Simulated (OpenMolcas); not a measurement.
## Multiconfigurational calculation on Rn⁵⁺

Input:

```
&GATEWAY
Coord
1

Rn 0.0 0.0 0.0
Basis=ANO-R2
Group=XYZ
NoMove
AngMom=0.0 0.0 0.0
AMFI
&SEWARD
&RASSCF
FileOrb=start.orb
Symmetry=2
Spin=4
nActEl=3 0 0
Inactive=20 19
Ras2=1 3
CIRoot=1 1 1
SDav=1
CIMx=300
Iter=120 100
PrWF=0.3
OrbListing=Nothing
MaxOrb=0
Atom
>>> COPY $Project.JobIph JOBPRE
&RASSCF
FileOrb=start.orb
Symmetry=2
Spin=4
nActEl=3 0 2
Inactive=20 19
Ras2=1 3
Ras3=5 0
CIRoot=1 1 1
SDav=46
CIMx=300
Iter=120 100
PrWF=0.3
OrbListing=Nothing
MaxOrb=0
Thrs=2.0e-7 1.0e-1 5.0e-4
Atom
>>> COPY $Project.JobIph JOB001
&RASSCF
FileOrb=start.orb
Symmetry=2
Spin=2
nActEl=3 0 2
Inactive=20 19
Ras2=1 3
Ras3=5 0
CIRoot=11 11 1
SDav=116
CIMx=300
Iter=120 100
PrWF=0.3
OrbListing=Nothing
MaxOrb=0
Thrs=2.0e-7 1.0e-1 5.0e-4
Atom
>>> COPY $Project.JobIph JOB002
&RASSCF
FileOrb=start.orb
Symmetry=1
Spin=4
nActEl=3 0 2
Inactive=20 19
Ras2=1 3
Ras3=5 0
CIRoot=3 3 1
SDav=28
CIMx=300
Iter=120 100
PrWF=0.3
OrbListing=Nothing
MaxOrb=0
Thrs=2.0e-7 1.0e-1 5.0e-4
Atom
>>> COPY $Project.JobIph JOB003
&RASSCF
FileOrb=start.orb
Symmetry=1
Spin=2
nActEl=3 0 2
Inactive=20 19
Ras2=1 3
Ras3=5 0
CIRoot=9 9 1
SDav=84
CIMx=300
Iter=120 100
PrWF=0.3
OrbListing=Nothing
MaxOrb=0
Thrs=2.0e-7 1.0e-1 5.0e-4
Atom
>>> COPY $Project.JobIph JOB004
&RASSI
NrOfJobIphs=4 1 11 3 9
1
1 2 3 4 5 6 7 8 9 10 11
1 2 3
1 2 3 4 5 6 7 8 9
IphNames
JOB001
JOB002
JOB003
JOB004
EJob
SpinOrbit
DIPRint=1.0
SOCoupling=1000.0
Subsets=2
MEES
Property=10
'ANGMOM' 1 'ANGMOM' 2 'ANGMOM' 3 'MLTPL  1' 1 'MLTPL  1' 2 'MLTPL  1' 3
'AMFI' 1 'AMFI' 2 'AMFI' 3 'MLTPL  2' 6
SOProperty=3
'ANGMOM' 1 'ANGMOM' 2 'ANGMOM' 3
```

Launched by
```bash
OMP_NUM_THREADS=1 MOLCAS_MEM=1689 MOLCAS_PROJECT=a pymolcas a.inp > a.log  # once for each step of the input, in one work folder
```

A driver script runs the steps one by one and writes start.orb anew before each from the orbitals found so far.

Output, cut to the results:

```
--- SEWARD ---
Basis set label: RN.ANO-R...8S7P5D3F1G.

      Electronic valence basis set:
      ------------------
      Associated Effective Charge  86.000000 au
      Associated Actual Charge     86.000000 au
      Nuclear Model: Finite nucleus - Gaussian distribution
        Gaussian exponent, Xi/bohr**(-2):  1.32423E+08

      Shell  nPrim  nBasis  Cartesian Spherical Contaminant
         s      25       8        X
         p      22       7        X
         d      14       5                 X
         f       9       3                 X
         g       6       1                 X
                  Relativistic X2C integrals
                  Atomic mean-field integrals
--- RASSCF ---
Wave function specifications:
      -----------------------------

      Number of closed shell electrons          78
      Number of electrons in active shells       3
      Max number of holes in RAS1 space          0
      Max nr of electrons in RAS3 space          2
      Number of inactive orbitals               39
      Number of active orbitals                  9
      Number of secondary orbitals              36
      Spin quantum number                      1.5
      State symmetry                             2
Orbital specifications:
      -----------------------

      Symmetry species                           1   2
                                                ag  au
      Frozen orbitals                            0   0
      Inactive orbitals                         20  19
      Active orbitals                            6   3
      RAS1 orbitals                              0   0
      RAS2 orbitals                              1   3
      RAS3 orbitals                              5   0
      Secondary orbitals                        16  20
      Deleted orbitals                           0   0
      Number of basis functions                 42  42
      Number of CSFs                            46
      Number of root(s) required                 1
      Iter CI   SX   CI       RASSCF       Energy    max ROT     max BLB   max BLB  Level Ln srch  Step   QN
          iter iter root      energy       change     param      element    value   shift minimum  type update
 Nr of preliminary CI iterations:   1
 ###############################################################################
 ###############################################################################
 ###                                                                         ###
 ###                                                                         ###
 ###    WARNING: Problems in orbital optimization.                           ###
 ###                                                                         ###
 ###                                                                         ###
 ###############################################################################
 ###############################################################################
  Warning: In symmetry  1, orbital p=  21 has diagonal density matrix element D(p,p) close to zero. D(p,p)=  1.370643E-24
      Total energies have been shifted. Add               -23000.00 au
        ...
 ###############################################################################
 ###############################################################################
  Warning: In symmetry  1, orbital p=  21 has diagonal density matrix element D(p,p) close to zero. D(p,p)=  1.286590E-23
        4   1    2    1  -549.69940631   -1.46E-11  -1.07E-07   22  25 2  7.67E-08   0.50   0.00    SX    NO
      Convergence after  4 iterations
        5   1    2    1  -549.69940631   -3.64E-12  -1.07E-07   18  25 1 -3.48E-08   0.50   0.00    SX    NO
      Natural orbitals and occupation numbers for root  1
      sym 1:   0.000000   0.002598   0.002598   0.002598   0.002598   0.002598
      sym 2:   0.995669   0.995669   0.995669
::    RASSCF root number  1 Total energy: -23549.69940631
--- RASSCF ---
Wave function specifications:
      -----------------------------

      Number of closed shell electrons          78
      Number of electrons in active shells       3
      Max number of holes in RAS1 space          0
      Max nr of electrons in RAS3 space          2
      Number of inactive orbitals               39
      Number of active orbitals                  9
      Number of secondary orbitals              36
      Spin quantum number                      0.5
...
--- RASSI ---
SPIN-FREE ENERGIES:
  (Shifted by EMIN (a.u.) =     -23550.9673180807)

 SF State       Relative EMIN(au)   Rel lowest level(eV)    D:o, cm**(-1)      L_eff

     2             0.0000000000        0.0000000000              0.0000         1.0
     3             0.0000000000        0.0000000000              0.0000         1.0
     4             0.0000000000        0.0000000000              0.0000         1.0
    13             0.5134570423       13.9718778997         112690.7951         1.0
    14             0.5134570423       13.9718778997         112690.7951         1.0
    15             0.5134570423       13.9718778997         112690.7951         1.0
    16             0.6152566094       16.7419852401         135033.2176         2.0
    17             0.6152566094       16.7419852401         135033.2176         2.0
    18             0.6152566094       16.7419852401         135033.2176         2.0
    19             0.6152566094       16.7419852401         135033.2176         2.0
    20             0.6152566094       16.7419852401         135033.2176         2.0
    21             0.7474574808       20.3393542115         164047.9551         0.0
    22             0.7875877780       21.4313552309         172855.5373         1.0
    23             0.7875877780       21.4313552309         172855.5373         1.0
    24             0.7875877780       21.4313552309         172855.5373         1.0
     7             1.2090411606       32.8996860094         265353.8630         2.0
     8             1.2090411606       32.8996860094         265353.8630         2.0
     9             1.2090411606       32.8996860094         265353.8630         2.0
     5             1.2090411606       32.8996860094         265353.8630         2.0
     6             1.2090411606       32.8996860094         265353.8630         2.0
     1             1.2679117673       34.5016368254         278274.4677         0.0
...
```

Levels above the lowest, from the spin-orbit matrix, grouped by J:

```tsv
Configuration	Term	J	E (eV)	g	Term weight %	Second
6s2 6p	2P*	1/2	0.0000	0.666	100	
6s2 6p	2P*	3/2	4.7408	1.334	100	
6s 6p2	4P	1/2	12.8697	2.532	85	13 2S
6s 6p2	4P	3/2	15.8096	1.708	97	3 2D
6s 6p2	4P	5/2	17.3051	1.460	65	35 2D
6s 6p2	2D	3/2	19.3429	0.860	90	9 2P
```

The run also gave levels led by 6s 6p 6d, which use shells meant for correlation; these and all levels above them are left out. Spin-orbit splittings of 6p shells tend to come out small when the coupling is added on scalar orbitals. Some terms mix strongly with configurations of 6d, whose occupation reaches 0.23 (6s 6p2 2D). Levels of configurations outside the active space are missing. The first state left out of the spin-orbit step lies near 200000 cm-1 above the lowest spin-free state of the reference (among the parities and spins computed), and the list stops at four fifths of that energy or lower.

The term weight is that of the spin-free term in the level, not the purity of its configuration. * marks odd parity.

Timing: the calculation behind this took 26 s on one thread (processor not recorded).
